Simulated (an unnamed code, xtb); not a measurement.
## C2H2LiN: which of two structures lies lower

Structure X: `[Li][N]=C=C`, a singlet. Structure Y: a singlet given by its coordinates. Both are isolated molecules in the gas phase, relaxed with PBE0-D4/def2-TZVP.

X (Å):

```yaml
atoms:
  - { symbol: C, position_ang: [-0.2515, 0.0176, -0.0888] }
  - { symbol: C, position_ang: [0.4588, -0.3673, 0.9709] }
  - { symbol: Li, position_ang: [-1.8070, 0.8607, -2.4095] }
  - { symbol: N, position_ang: [-0.8864, 0.3618, -1.0361] }
  - { symbol: H, position_ang: [0.5638, 0.2892, 1.8222] }
  - { symbol: H, position_ang: [0.9329, -1.3379, 0.9838] }
```

Y (Å):

```xyz
6

C    -0.8134   -0.1721    1.2221
C     0.2881   -0.1259    0.6191
Li    0.1351    1.7292    1.0652
N     1.3211    0.4457    0.1091
H     2.2075    0.0576    0.4128
H    -1.7270   -0.7327    1.2020
```

Close contacts (Å): C1–C2 1.26, C1–Li3 2.13, C2–Li3 1.91, C2–N4 1.29, Li3–N4 1.99, C1–H6 1.07, N4–H5 1.01.

Q: Estimate which is lower in electronic energy at CCSD(T)/def2-TZVPP, and by roughly how much.

A: The CCSD(T)/def2-TZVPP calculation puts structure X lower, by 18.0 kcal/mol.

Level by level:

| level | geometry | E(Y) − E(X) (kcal/mol) | departure from the last row (kcal/mol) | job, with rough time for the two |
| --- | --- | --- | --- | --- |
| PBE0-D4/def2-TZVP | PBE0-D4/def2-TZVP | +18.3 | +0.2 | optimisation, 53 s |
| HF/def2-TZVPP | PBE0-D4/def2-TZVP | +25.5 | +7.5 | part of the CCSD(T) run |
| MP2/def2-TZVPP | PBE0-D4/def2-TZVP | +17.8 | −0.2 | part of the CCSD(T) run |
| CCSD(T)/def2-TZVPP | PBE0-D4/def2-TZVP | +18.0 |  | single point, 35 s |

The levels shown agree on the order. The largest departure from CCSD(T)/def2-TZVPP is that of HF/def2-TZVPP, 7.5 kcal/mol. Levels run at GFN2-xTB geometries aren't shown.

With harmonic frequencies from PBE0-D4/def2-TZVP (ideal gas, rigid rotor, one conformer each, 1000 K, 1 atm): the zero-point term adds +0.6 kcal/mol; ΔH is +18.2 and ΔG +19.4 kcal/mol.

The correlated steps freeze 3 core orbitals; the last core shell of Li is correlated, in a basis made for valence electrons. Mirror images aren't counted in ΔG. Programs: unnamed code; the last row on 2 threads of Intel(R) Xeon(R) Processor @ 2.50GHz (Skylake/Cascade Lake) on a shared host.
